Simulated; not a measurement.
A set of 12 reactions (group exchange), with CCSD(T)/CBS values in kJ/mol:

```tsv
reaction	ΔE
`[F][GaH][SeH]` + `CCc1ccccc1` → `C[Se][GaH][F]` + `Cc1ccccc1`	6.2
`C=N[SiH](F)CCl` + `[SiH3][SnH3]` → `ClC[SiH2][SnH3]` + `C=N[SiH2]F`	6.0
`OC[Si](O)(O)O` + `O[SiH3]` → `O[SiH2]C[Si](O)(O)O` + H₂O	-149.5
`[SeH]C1CC=N1` + `C=CF` → `C=C(F)[SeH]` + `C1=NCC1`	9.5
`OP[SiH3]` + `C=NO` → `C=NP[SiH3]` + `OO`	173.7
`C=CBB(C)F` + `COCO` → `BB(C)F` + `C=COCOC`	80.3
`C[SiH2]CC=S` + `CO[SiH](F)[SeH]` → `CO[Si](C)(F)[SeH]` + `[SiH3]CC=S`	-10.2
`[CH3][Al]([Cl])[O][SiH3]` + `CNCS` → `C[NH][Al]([CH3])[Cl]` + `[SiH3]OCS`	95.0
`[AlH2][NH][AlH2]` + `OBCCl` → `O[B]([AlH2])CCl` + `[NH2][AlH2]`	130.3
`[OH][AlH][BH][SeH]` + `C=C(F)[SiH3]` → `C=C(F)[SiH2][SeH]` + `[BH2][AlH][OH]`	51.2
`[OH][InH][OH]` + `C[SiH3]` → `[OH][InH][CH2][SiH3]` + H₂O	36.7
`[CH3][Al]([CH3])[SnH3]` + `NC=O` → `N[C](=O)[SnH3]` + `[CH3][AlH][CH3]`	75.3
```

Gas-phase electronic energies from the program, PBE0-D4/def2-TZVP geometries. CCSD(T)/CBS is the MP2 limit (def2-TZVPP, def2-QZVPP) plus CCSD(T) − MP2 in def2-TZVPP, frozen cores. This one scheme is used for every species. Functionals use def2-TZVPP. B3LYP here is the variant with VWN-RPA as its local correlation; programs differ in this. def2 core potentials past Kr. For Ga, In, Se, Sn outer-core shells are correlated without core-valence functions, which leaves a few kJ/mol of doubt a bond. Scalar relativity is left out up to krypton. One conformer a species, not always the lowest. Close contacts that the SMILES don't draw, and that count in the energies: Cl···Al 2.60 Å in `O[B]([AlH2])CCl`.

Question: Give the mean, mean absolute and largest difference (level minus CCSD(T)/CBS, kJ/mol) for: PBE-D4, PBE0-D4, B3LYP-D4, ωB97M-V, PBE, r2SCAN, PBE0, B3LYP, CCSD/def2-TZVPP, CCSD(T)/def2-TZVPP, MP2/def2-QZVPP, SCS-MP2/def2-QZVPP, MP2/CBS(def2), CCSD/CBS(def2). (Estimate.)

Answer: The calculation gave: 
```tsv
level	mean	mean absolute	largest
PBE-D4	-2.8	6.9	-16.8
PBE0-D4	-1.7	3.9	-12.5
B3LYP-D4	-0.7	4.8	12.7
ωB97M-V	-0.9	3.3	5.7
PBE	-1.0	7.8	17.5
r2SCAN	-0.2	4.8	11.2
PBE0	-0.1	4.8	11.9
B3LYP	2.3	6.5	25.5
CCSD/def2-TZVPP	1.1	2.1	8.6
CCSD(T)/def2-TZVPP	0.1	2.2	5.4
MP2/def2-QZVPP	0.7	2.8	9.4
SCS-MP2/def2-QZVPP	1.4	2.9	9.6
MP2/CBS(def2)	0.5	3.4	-9.5
CCSD/CBS(def2)	1.0	1.9	-5.2
```

The largest T1 diagnostic in the set is 0.017, for `[OH][InH][OH]` (customary mark 0.02).

CCSD(T)/CBS is a level of theory with its own doubt, and the functionals carry their triple-zeta basis error, so these figures describe this set and don't rank the functionals.

Wall-clock times of runs on species here (3 to 18 atoms): PBE-D4/def2-TZVPP single point (47 runs), 0.25 to 17 s each on 2 to 4 threads, plus one NVIDIA H100 GPU for 5 of the runs; B97M-V/def2-TZVPP single point (36 runs), 0.55 to 35 s each on 2 to 4 threads, plus one NVIDIA H100 GPU for 2 of the runs; MP2/def2-QZVPP single point (38 runs), 3.2 s to 1.9 min each on 2 to 4 threads, plus one NVIDIA H100 GPU for 5 of the runs; PBE0-D4/def2-TZVP vibrational analysis (35 runs), 0.8 s to 5.7 min each on 2 to 4 threads, plus one NVIDIA H100 GPU for one of the runs. They ran on various AMD EPYC, Arm Neoverse and Intel Xeon processors (where recorded). Some hosts and some GPUs were shared, so the times are rough. The program was a development build.
